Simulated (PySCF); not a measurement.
PySCF input for H₃MnO₅, SMILES [O]=[Mn](=[O])([OH])([OH])[OH], multiplicity 1, PBE/def2-TZVP. Coordinates come from a B3LYP-D3(BJ)/def2-SVP optimisation. The spin state was assumed, not searched. One conformer was computed; it need not be the lowest.

```python
import numpy as np
from pyscf import gto, scf, dft, lo
from pyscf.data import radii
from pyscf.prop.polarizability import rks as pol

mol = gto.M(
    atom='''
    Mn    0.09847375   -0.10277941    0.09722315
    O     1.33429863   -0.81280844   -0.47832157
    O     0.38491591    0.46785040    1.51687332
    O    -1.18210089    0.16296674   -1.17081237
    H    -1.03774931    1.08891306   -1.44387777
    O    -1.02738584   -1.40530436    0.51862027
    H    -1.73805629   -1.41762985   -0.14807165
    O     0.43413174    1.67499135   -0.52000164
    H     0.76308560    2.19663669    0.23050674
    ''',
    basis='def2-TZVP',
    charge=0,
    spin=0,
    max_memory=1600,
    verbose=4,
)
mf = dft.RKS(mol, xc='pbe').density_fit(auxbasis='def2-universal-jkfit')
mf.grids.level = 3
mf.conv_tol = 1e-10
mf.max_cycle = 100
mf.kernel()
mf.analyze()

# [left out here: the lines that compute and print the populations, bond orders and multipoles]
```

It prints:

```
PySCF version 2.14.0

[INPUT] verbose = 4
[INPUT] num. atoms = 9
[INPUT] num. electrons = 68
[INPUT] charge = 0
[INPUT] spin (= nelec alpha-beta = 2S) = 0
[INPUT] symmetry False subgroup None
[INPUT] Mole.unit = angstrom
[INPUT] Symbol           X                Y                Z      unit          X                Y                Z       unit  Magmom
[INPUT]  1 Mn     0.098473750000  -0.102779410000   0.097223150000 AA    0.186088417959  -0.194224936144   0.183725126468 Bohr   0.0
[INPUT]  2 O      1.334298630000  -0.812808440000  -0.478321570000 AA    2.521458979082  -1.535985343335  -0.903896766772 Bohr   0.0
[INPUT]  3 O      0.384915910000   0.467850400000   1.516873320000 AA    0.727385650888   0.884109123268   2.866475140460 Bohr   0.0
[INPUT]  4 O     -1.182100890000   0.162966740000  -1.170812370000 AA   -2.233846933705   0.307962506013  -2.212514722553 Bohr   0.0
[INPUT]  5 H     -1.037749310000   1.088913060000  -1.443877770000 AA   -1.961061981856   2.057747456862  -2.728533542648 Bohr   0.0
[INPUT]  6 O     -1.027385840000  -1.405304360000   0.518620270000 AA   -1.941477861856  -2.655640362057   0.980050272948 Bohr   0.0
[INPUT]  7 H     -1.738056290000  -1.417629850000  -0.148071650000 AA   -3.284450377178  -2.678932162508  -0.279814865312 Bohr   0.0
[INPUT]  8 O      0.434131740000   1.674991350000  -0.520001640000 AA    0.820390090581   3.165274912516  -0.982660683925 Bohr   0.0
[INPUT]  9 H      0.763085600000   2.196636690000   0.230506740000 AA    1.442022793599   4.151041739271   0.435594608466 Bohr   0.0

nuclear repulsion = 486.928165090473
number of shells = 82
number of NR pGTOs = 346
number of NR cGTOs = 218
basis = def2-TZVP
ecp = {}


******** <class 'pyscf.df.df_jk.DFRKS'> ********
method = DFRKS
initial guess = minao
damping factor = 0
level_shift factor = 0
DIIS = <class 'pyscf.scf.diis.CDIIS'>
diis_start_cycle = 1
diis_space = 8
diis_damp = 0
SCF conv_tol = 1e-10
SCF conv_tol_grad = None
SCF max_cycles = 100
direct_scf = False
[...]
MO #187 energy= 5.98231494736618   occ= 0
MO #188 energy= 5.99694877301611   occ= 0
MO #189 energy= 6.01955437517029   occ= 0
MO #190 energy= 6.04806157699303   occ= 0
MO #191 energy= 6.05907814841338   occ= 0
MO #192 energy= 6.11796133115213   occ= 0
MO #193 energy= 6.14231765481225   occ= 0
MO #194 energy= 6.180183418429     occ= 0
MO #195 energy= 6.20772934347126   occ= 0
MO #196 energy= 6.2130347502684    occ= 0
MO #197 energy= 6.2439841933104    occ= 0
MO #198 energy= 6.276397969815     occ= 0
MO #199 energy= 6.29325415182276   occ= 0
MO #200 energy= 6.35071934936954   occ= 0
MO #201 energy= 6.39000089497907   occ= 0
MO #202 energy= 6.42116093664328   occ= 0
MO #203 energy= 6.44698404316745   occ= 0
MO #204 energy= 6.52614202051984   occ= 0
MO #205 energy= 6.55722402673579   occ= 0
MO #206 energy= 6.58417368240253   occ= 0
MO #207 energy= 6.61736278743977   occ= 0
MO #208 energy= 6.69933267634116   occ= 0
MO #209 energy= 6.82616581933515   occ= 0
MO #210 energy= 6.86339305155681   occ= 0
MO #211 energy= 6.89317057782093   occ= 0
MO #212 energy= 7.00276771978007   occ= 0
MO #213 energy= 7.06543976053165   occ= 0
MO #214 energy= 42.9776539728843   occ= 0
MO #215 energy= 42.9946198564038   occ= 0
MO #216 energy= 43.030864947999    occ= 0
MO #217 energy= 43.0760359272595   occ= 0
MO #218 energy= 43.0969150935892   occ= 0
 ** Mulliken pop on meta-lowdin orthogonal AOs  **
 ** Mulliken pop  **
pop of  0 Mn 1s           1.99999
pop of  0 Mn 2s           1.99979
pop of  0 Mn 3s           1.99987
pop of  0 Mn 4s           0.34350
pop of  0 Mn 5s           0.00464
pop of  0 Mn 6s           0.00070
pop of  0 Mn 2px          1.99996
pop of  0 Mn 2py          1.99996
pop of  0 Mn 2pz          1.99996
pop of  0 Mn 3px          1.99937
pop of  0 Mn 3py          1.99954
pop of  0 Mn 3pz          1.99932
pop of  0 Mn 4px          0.00747
pop of  0 Mn 4py          0.00691
pop of  0 Mn 4pz          0.00532
pop of  0 Mn 5px          0.00273
pop of  0 Mn 5py          0.00330
pop of  0 Mn 5pz          0.00288
pop of  0 Mn 3dxy         1.03606
pop of  0 Mn 3dyz         1.03235
pop of  0 Mn 3dz^2        1.02043
pop of  0 Mn 3dxz         1.02388
pop of  0 Mn 3dx2-y2      1.03366
pop of  0 Mn 4dxy         0.00344
pop of  0 Mn 4dyz         0.00185
pop of  0 Mn 4dz^2        0.00339
pop of  0 Mn 4dxz         0.00231
pop of  0 Mn 4dx2-y2      0.00170
pop of  0 Mn 5dxy         0.00103
pop of  0 Mn 5dyz         0.00053
pop of  0 Mn 5dz^2        0.00103
pop of  0 Mn 5dxz         0.00057
pop of  0 Mn 5dx2-y2      0.00062
pop of  0 Mn 6dxy         0.00067
pop of  0 Mn 6dyz         0.00064
pop of  0 Mn 6dz^2        0.00059
pop of  0 Mn 6dxz         0.00060
pop of  0 Mn 6dx2-y2      0.00062
pop of  0 Mn 4f-3         0.00042
pop of  0 Mn 4f-2         0.00044
pop of  0 Mn 4f-1         0.00042
pop of  0 Mn 4f+0         0.00053
pop of  0 Mn 4f+1         0.00064
pop of  0 Mn 4f+2         0.00040
pop of  0 Mn 4f+3         0.00051
pop of  1 O 1s            1.99993
pop of  1 O 2s            1.88843
pop of  1 O 3s            0.00369
pop of  1 O 4s            0.00023
pop of  1 O 5s            0.00006
pop of  1 O 2px           1.46300
pop of  1 O 2py           1.40799
pop of  1 O 2pz           1.52841
pop of  1 O 3px           0.00164
pop of  1 O 3py           0.00127
pop of  1 O 3pz           0.00139
pop of  1 O 4px           0.00038
pop of  1 O 4py           0.00021
pop of  1 O 4pz           0.00017
pop of  1 O 3dxy          0.00228
pop of  1 O 3dyz          0.00103
pop of  1 O 3dz^2         0.00145
pop of  1 O 3dxz          0.00220
pop of  1 O 3dx2-y2       0.00247
pop of  1 O 4dxy          0.00014
pop of  1 O 4dyz          0.00008
pop of  1 O 4dz^2         0.00013
pop of  1 O 4dxz          0.00015
pop of  1 O 4dx2-y2       0.00020
pop of  1 O 4f-3          0.00005
pop of  1 O 4f-2          0.00005
pop of  1 O 4f-1          0.00002
pop of  1 O 4f+0          0.00002
pop of  1 O 4f+1          0.00007
pop of  1 O 4f+2          0.00004
pop of  1 O 4f+3          0.00007
pop of  2 O 1s            1.99993
pop of  2 O 2s            1.88982
pop of  2 O 3s            0.00307
pop of  2 O 4s            0.00016
pop of  2 O 5s            0.00006
pop of  2 O 2px           1.61757
pop of  2 O 2py           1.46210
pop of  2 O 2pz           1.35732
pop of  2 O 3px           0.00198
pop of  2 O 3py           0.00158
pop of  2 O 3pz           0.00161
pop of  2 O 4px           0.00015
pop of  2 O 4py           0.00014
pop of  2 O 4pz           0.00039
pop of  2 O 3dxy          0.00042
pop of  2 O 3dyz          0.00257
pop of  2 O 3dz^2         0.00305
pop of  2 O 3dxz          0.00259
pop of  2 O 3dx2-y2       0.00050
pop of  2 O 4dxy          0.00004
pop of  2 O 4dyz          0.00018
pop of  2 O 4dz^2         0.00019
pop of  2 O 4dxz          0.00023
pop of  2 O 4dx2-y2       0.00005
pop of  2 O 4f-3          0.00001
pop of  2 O 4f-2          0.00003
pop of  2 O 4f-1          0.00007
pop of  2 O 4f+0          0.00009
pop of  2 O 4f+1          0.00008
pop of  2 O 4f+2          0.00003
pop of  2 O 4f+3          0.00001
pop of  3 O 1s            1.99993
pop of  3 O 2s            1.76174
pop of  3 O 3s            0.00467
pop of  3 O 4s            0.00065
pop of  3 O 5s            0.00006
pop of  3 O 2px           1.68050
pop of  3 O 2py           1.56896
pop of  3 O 2pz           1.60528
pop of  3 O 3px           0.00410
pop of  3 O 3py           0.00243
pop of  3 O 3pz           0.00469
pop of  3 O 4px           0.00029
pop of  3 O 4py           0.00039
pop of  3 O 4pz           0.00023
pop of  3 O 3dxy          0.00151
pop of  3 O 3dyz          0.00148
pop of  3 O 3dz^2         0.00152
pop of  3 O 3dxz          0.00176
pop of  3 O 3dx2-y2       0.00336
pop of  3 O 4dxy          0.00013
pop of  3 O 4dyz          0.00012
pop of  3 O 4dz^2         0.00017
pop of  3 O 4dxz          0.00019
pop of  3 O 4dx2-y2       0.00020
pop of  3 O 4f-3          0.00018
pop of  3 O 4f-2          0.00005
pop of  3 O 4f-1          0.00009
pop of  3 O 4f+0          0.00009
pop of  3 O 4f+1          0.00004
pop of  3 O 4f+2          0.00020
pop of  3 O 4f+3          0.00005
pop of  4 H 1s            0.62938
pop of  4 H 2s            0.00872
pop of  4 H 3s            0.00635
pop of  4 H 2px           0.00132
pop of  4 H 2py           0.00080
pop of  4 H 2pz           0.00126
pop of  5 O 1s            1.99993
pop of  5 O 2s            1.75269
pop of  5 O 3s            0.00434
pop of  5 O 4s            0.00053
pop of  5 O 5s            0.00006
pop of  5 O 2px           1.54044
pop of  5 O 2py           1.60001
pop of  5 O 2pz           1.64671
pop of  5 O 3px           0.00398
pop of  5 O 3py           0.00289
pop of  5 O 3pz           0.00218
pop of  5 O 4px           0.00028
pop of  5 O 4py           0.00030
pop of  5 O 4pz           0.00029
pop of  5 O 3dxy          0.00134
pop of  5 O 3dyz          0.00176
pop of  5 O 3dz^2         0.00216
pop of  5 O 3dxz          0.00379
pop of  5 O 3dx2-y2       0.00130
pop of  5 O 4dxy          0.00014
pop of  5 O 4dyz          0.00015
pop of  5 O 4dz^2         0.00018
pop of  5 O 4dxz          0.00023
pop of  5 O 4dx2-y2       0.00011
pop of  5 O 4f-3          0.00005
pop of  5 O 4f-2          0.00007
pop of  5 O 4f-1          0.00001
pop of  5 O 4f+0          0.00006
pop of  5 O 4f+1          0.00019
pop of  5 O 4f+2          0.00023
pop of  5 O 4f+3          0.00012
pop of  6 H 1s            0.61809
pop of  6 H 2s            0.00817
pop of  6 H 3s            0.00658
pop of  6 H 2px           0.00095
pop of  6 H 2py           0.00116
pop of  6 H 2pz           0.00113
pop of  7 O 1s            1.99993
pop of  7 O 2s            1.76747
pop of  7 O 3s            0.00552
pop of  7 O 4s            0.00055
pop of  7 O 5s            0.00006
pop of  7 O 2px           1.81767
pop of  7 O 2py           1.45543
pop of  7 O 2pz           1.58117
pop of  7 O 3px           0.00570
pop of  7 O 3py           0.00406
pop of  7 O 3pz           0.00268
pop of  7 O 4px           0.00011
pop of  7 O 4py           0.00029
pop of  7 O 4pz           0.00025
pop of  7 O 3dxy          0.00067
pop of  7 O 3dyz          0.00318
pop of  7 O 3dz^2         0.00257
pop of  7 O 3dxz          0.00230
pop of  7 O 3dx2-y2       0.00069
pop of  7 O 4dxy          0.00009
pop of  7 O 4dyz          0.00020
pop of  7 O 4dz^2         0.00021
pop of  7 O 4dxz          0.00016
pop of  7 O 4dx2-y2       0.00010
pop of  7 O 4f-3          0.00007
pop of  7 O 4f-2          0.00017
pop of  7 O 4f-1          0.00017
pop of  7 O 4f+0          0.00002
pop of  7 O 4f+1          0.00011
pop of  7 O 4f+2          0.00008
pop of  7 O 4f+3          0.00008
pop of  8 H 1s            0.63711
pop of  8 H 2s            0.00784
pop of  8 H 3s            0.00629
pop of  8 H 2px           0.00181
pop of  8 H 2py           0.00093
pop of  8 H 2pz           0.00091
 [note: PySCF takes these on meta-Lowdin orbitals]
 ** Mulliken atomic charges  **
charge of    0Mn =      1.45546
charge of    1O =     -0.30727
charge of    2O =     -0.34603
charge of    3O =     -0.64506
charge of    4H =      0.35217
charge of    5O =     -0.56651
charge of    6H =      0.36392
charge of    7O =     -0.65179
charge of    8H =      0.34511
Dipole moment(X, Y, Z, Debye): -0.68870,  1.12728,  0.03845
Mulliken charges [ 0.943  -0.2883 -0.3242 -0.4616  0.3412 -0.4059  0.3464 -0.4744  0.3238] spin [0. 0. 0. 0. 0. 0. 0. 0. 0.]
lowdin charges [ 0.071  -0.0201 -0.041  -0.1867  0.1655 -0.1179  0.178  -0.2096  0.1608] spin [0. 0. 0. 0. 0. 0. 0. 0. 0.]
meta_lowdin charges [ 1.4555 -0.3073 -0.346  -0.6451  0.3522 -0.5665  0.3639 -0.6518  0.3451] spin [0. 0. 0. 0. 0. 0. 0. 0. 0.]
IAO charges [ 1.4792 -0.3094 -0.3443 -0.6701  0.3643 -0.5889  0.3781 -0.6706  0.3618] spin [0. 0. 0. 0. 0. 0. 0. 0. 0.]
bond order Mn1-O2: Mayer 1.852, Wiberg (Lowdin) 2.438
bond order Mn1-O3: Mayer 1.814, Wiberg (Lowdin) 2.410
bond order O2-O3: Mayer 0.224, Wiberg (Lowdin) 0.272
bond order Mn1-O4: Mayer 0.990, Wiberg (Lowdin) 1.239
bond order O2-O4: Mayer 0.123, Wiberg (Lowdin) 0.155
bond order O3-O4: Mayer 0.140, Wiberg (Lowdin) 0.144
bond order O4-H5: Mayer 0.836, Wiberg (Lowdin) 1.007
bond order Mn1-O6: Mayer 1.068, Wiberg (Lowdin) 1.328
bond order O2-O6: Mayer 0.158, Wiberg (Lowdin) 0.212
bond order O3-O6: Mayer 0.113, Wiberg (Lowdin) 0.170
bond order O4-O6: Mayer -0.009, Wiberg (Lowdin) 0.133
bond order O6-H7: Mayer 0.844, Wiberg (Lowdin) 1.011
bond order Mn1-O8: Mayer 0.948, Wiberg (Lowdin) 1.101
bond order O2-O8: Mayer 0.087, Wiberg (Lowdin) 0.147
bond order O3-O8: Mayer 0.067, Wiberg (Lowdin) 0.148
bond order O4-O8: Mayer -0.041, Wiberg (Lowdin) 0.122
bond order O8-H9: Mayer 0.880, Wiberg (Lowdin) 1.058
dipole / D [-0.6887  1.1273  0.0384] traceless quadrupole (Buckingham) / D A [[ 0.6547  2.8006  2.8375]
 [ 2.8006  3.4583  2.2136]
 [ 2.8375  2.2136 -4.113 ]]
ESP charges [ 0.6313 -0.1218 -0.1734 -0.5509  0.4153 -0.4153  0.3936 -0.5669  0.3881]
Isotropic polarizability 58.2742395821
Polarizability anisotropy 8.64682787114
 [note: PySCF forms this from the diagonal elements only, so it depends on the axes; the off-diagonal elements here (xy 7.57, xz 4.68, yz -2.80 bohr^3) make the true, rotation-invariant anisotropy much larger]
```

Self-consistency was reached.

Cost: around 110 core-seconds (rough).
